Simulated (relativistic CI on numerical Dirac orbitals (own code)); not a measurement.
## One change at a time: Md⁹¹⁺

Base calculation: Dirac-Coulomb-Breit CI, KLI orbitals optimised for each configuration, model QED, unscaled Slater integrals.

Configurations in the expansion (outside the closed core 1s2): 2s2.2p6, 2s2.2p5.3s, 2s2.2p5.3p, 2s2.2p5.3d, 2s.2p6.3s, 2s.2p6.3p, 2s2.2p5.4s, 2s.2p6.3d, 2s2.2p5.4p, 2s2.2p5.4d, 2s2.2p5.4f, 2s2.2p4.3s2, 2s2.2p4.3s.3p, 2s2.2p5.5s, 2s2.2p4.3s.3d, 2s2.2p5.5p, 2s2.2p4.3p2, 2s2.2p5.5d, 2s2.2p5.5f, 2s2.2p5.5g, 2s2.2p4.3p.3d, 2s.2p6.4s, 2s.2p5.3s2, 2s2.2p4.3d2, 2s.2p6.4p, 2s.2p6.4d, 2s.2p6.4f, 2s.2p5.3s.3p, 2s.2p5.3s.3d, 2s.2p5.3p2, 2s.2p5.3p.3d, 2s.2p6.5s, 2s.2p6.5p, 2s.2p6.5d, 2s.2p6.5f, 2s.2p6.5g. Levels of other configurations are missing.

Variants: (1) configuration mixing switched off. Shifts of the energy above 2s2.2p6 1S_0, in eV, for the lowest level and the first level of each name with at least 55 % of one term (blank where a level changes its place among those of its configuration and J or its character, or is not in the variant):

| Level | Base | Δ(1) |
| --- | --- | --- |
| 2s2.2p6 1S_0 | 0.0 | 0.0 |
| 2s2.2p5.3s 3P°_2 | 15300.5 | -0.7 |
| 2s2.2p5.3s 1P°_1 | 15314.6 | -0.7 |
| 2s2.2p5.3p 3D_3 | 17317.8 | -1.2 |
| 2s2.2p5.3p 1P_1 | 17319.6 | -0.9 |
| 2s2.2p5.3p 3P_2 | 17339.5 | -1.2 |
| 2s2.2p5.3p 1S_0 | 17430.3 | +0.4 |
| 2s2.2p5.3d 3P°_0 | 17556.5 | -1.0 |
| 2s2.2p5.3d 3P°_1 | 17569.5 | -1.1 |
| 2s2.2p5.3d 3F°_4 | 17920.6 | -1.5 |
| 2s2.2p5.3d 3D°_3 | 17947.7 | -1.5 |
| 2s2.2p5.3d 1P°_1 | 17986.6 | -1.1 |
| 2s2.2p5.3s 3P°_0 | 21576.0 | -0.9 |
| 2s2.2p5.3s 3P°_1 | 21578.5 | -1.5 |
| 2s2.2p5.3p 3D_1 | 21811.9 | -1.5 |
| 2s2.2p5.3p 3P_0 | 21902.4 | +2.0 |
| 2s.2p6.3s 3S_1 | 22385.6 | 0.0 |
| 2s.2p6.3s 1S_0 | 22450.6 | -1.6 |
| 2s2.2p5.4s 3P°_2 | 22561.0 | -2.9 |
| 2s2.2p5.4s 1P°_1 | 22564.1 | -1.4 |
| 2s.2p6.3p 3P°_1 | 22640.3 | -2.6 |
| 2s.2p6.3p 3P°_0 | 22642.5 | -2.3 |

At this charge energies of transitions that change n are usually good to better than 1 %, and those within a shell (Δn = 0) to a few per cent.

Ionisation energy from the two ground configurations alone: base 31003.3 eV. The NIST ASD value (theoretical) is 31000 eV.

LS names give the leading component of a level, which can be under half, so a name can repeat, a term be missing and a line seem to break the LS rules.

Time and hardware: of two timed runs behind this, the shorter took 1.7 s of wall time and the longer 1.8 s, on one thread (processor not recorded).
